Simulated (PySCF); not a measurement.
C₆ coefficients of unlike pairs at UHF

Calculated with PySCF 2.14 from the dipole response of each species, C₆(A,B) = (3/π) ∫ α_A(iu) α_B(iu) du, in atomic units, from isotropic polarisabilities. For ions this is the dispersion term alone; charge-induced terms of lower order in 1/R come first.

```csv
species,configuration,basis,relativity,α (bohr³),C₆ (like pair)
Rn,[Rn] (1S),aug-cc-pwCVTZ-DK3 (11s10p8d5f1g),spin-free X2C,32.59,399.4
Si(2+),[Ne] 3s2 (1S),dyall-acv3z (19s12p6d4f),spin-free X2C,12.48,44.57
Co+,[Ar] 3d8 (3F),aug-cc-pwCVTZ (10s9p7d4f3g),none,6.232,20.65
Ar(3+),[Ne] 3s2 3p3 (4S),"aug-cc-pCVTZ-DK with one added diffuse shell each of s, p, d, f type (9s8p6d4f)",spin-free X2C,3.672,9.989
```

(1) Estimate C₆ for Si(2+) with Rn.

No spin-orbit coupling is included.

The other pairs:

```csv
pair,C₆
"Ar(3+), Si(2+)",19.03
"Ar(3+), Rn",60.58
"Co+, Rn",88.01
"Co+, Si(2+)",27.98
"Ar(3+), Co+",14.25
```

Answers

(1) The integral gives 131.6. The combination rule 2 C_A C_B / (C_A α_B/α_A + C_B α_A/α_B) gives 132.2 and the geometric mean 133.4.
